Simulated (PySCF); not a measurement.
**Core binding energy against partial charge**

Species: C7H10.
Atom-mapped SMILES: `[CH2:1]=[C:2]1[CH:3]=[C:4]1[CH2:5][CH2:6][CH3:7]`

Structure used (PBE0-D3(BJ)/def2-SVP), in Å, numbered top down from 1:
```
atom  x, y, z in Å
C1     3.2287    0.6789   -0.2837
C2     2.1265   -0.0643   -0.1753
C3     1.4354   -1.3184   -0.0537
C4     0.6981   -0.2169   -0.0867
C5    -0.6290    0.4189   -0.0561
C6    -1.7886   -0.5597    0.0779
C7    -3.1427    0.1286    0.1074
H8     4.2170    0.2159   -0.3064
H9     3.1645    1.7666   -0.3516
H10    1.4775   -2.4034    0.0155
H11   -0.6349    1.1521    0.7714
H12   -0.7335    1.0311   -0.9708
H13   -1.7475   -1.2780   -0.7583
H14   -1.6472   -1.1561    0.9951
H15   -3.2190    0.8269    0.9563
H16   -3.3174    0.7092   -0.8126
H17   -3.9623   -0.5990    0.2014
```

Binding energies: delta-SCF UKS SCAN, pcX-2 on the ionised atom, pcseg-1 elsewhere, spin-free X2C in PySCF 2.14.0. Charges: PBE0/pcSseg-1 ground-state density, for the ionised atom.

```
atom                      environment  C 1s (eV)  Mulliken (e)  IAO (e)  Hirshfeld (e)  ESP (e)
  C1             terminal =CH2 carbon     288.96        -0.222   -0.467         -0.196   -0.908
  C3                 alkene CH carbon     290.59        -0.117   -0.153         -0.035   -0.253
  C2  fully substituted alkene carbon     290.66        -0.133   +0.034         -0.023   +0.328
  C7                    methyl carbon     290.83        -0.261   -0.409         -0.112   -0.398
  C6                 chain CH2 carbon     290.87        -0.301   -0.242         -0.061   +0.208
  C5                   allylic carbon     291.21        -0.188   -0.270         -0.052   -0.014
```

Question: How well does each charge scheme correlate with the binding energies over these sites?

Answer: Hirshfeld: r = 0.81, slope 9.9 eV per e; ESP: r = 0.77, slope 1.4 eV per e; IAO: r = 0.45, slope 2.0 eV per e; Mulliken: r = 0.01, slope 0.1 eV per e. Hirshfeld charges have the highest r, on only 6 points.

Question: The point-charge model writes a binding energy as kq + V + constant, with V the potential of the other atoms' charges at the site. What does it give with the ESP charges?

Answer: V = Σ 14.40 eV Å × q/r over all other atoms: +10.20 eV at C1, +3.40 eV at C3, -7.47 eV at C2, +5.54 eV at C7, -2.32 eV at C6, +1.30 eV at C5. Fitting binding energy − V to q gives k = 14.5 eV per e and leaves an rms residual of 1.12 eV, against 0.46 eV for the fit on q alone. The model has no term for differences in relaxation between sites.

The unrestricted hole states depart most from a pure doublet (⟨S²⟩ = 0.75; over 0.85 named) for C 1s of C3 (0.87) and C 1s of C2 (0.86), which makes these values less certain. Isolated species at its PBE0-D3(BJ)/def2-SVP geometry (one conformer only).

Of two timed runs behind this (inputs of 17 atoms), the shorter took 26 s of wall time and the longer 2.6 min, on one thread (processor not recorded). Among them: PBE0/pcSseg-1 NMR shielding, 26 s.
